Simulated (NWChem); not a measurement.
Species: C$_{2}$H$_{9}$AlO; SMILES of its parts COC.[AlH3]

```xyz
13

Al    -0.1733     1.5883     0.0000
H     -1.7877     1.6208     0.0000
H      0.6012     1.9458     1.3709
H      0.6012     1.9458    -1.3709
C      1.3349    -1.0130     0.0000
O      0.0318    -0.4232     0.0000
C     -1.0506    -1.3585     0.0000
H      1.4744    -1.6355    -0.9093
H      2.0687    -0.1863     0.0000
H      1.4744    -1.6355     0.9093
H     -1.0050    -1.9966     0.9084
H     -1.0050    -1.9966    -0.9084
H     -1.9826    -0.7655     0.0000
```
Atoms are numbered in this order, from 1.

This is a stationary point of PBE-D3(BJ)/def2-SVP (NWChem), point group Cs. 

Problem. Is it a minimum? If not, what does it relax to?

Solution. No. It has an imaginary frequency of 92i cm⁻¹. Following that mode (on a finer grid) lowers the energy by 0.6 kcal/mol and ends, with real frequencies alone, at point group Cs:
```xyz
13

Al    -0.1972     1.5292    -0.0584
H     -1.6963     1.6986     0.5124
H      1.0498     2.0588     0.8168
H     -0.0191     1.5299    -1.6665
C      1.3345    -1.0129     0.1360
O      0.0236    -0.4523     0.2941
C     -1.0351    -1.3238    -0.1267
H      1.5446    -1.2220    -0.9353
H      2.0498    -0.2629     0.5195
H      1.4113    -1.9488     0.7272
H     -0.9964    -2.2647     0.4603
H     -0.9493    -1.5491    -1.2117
H     -1.9832    -0.7919     0.0725
```
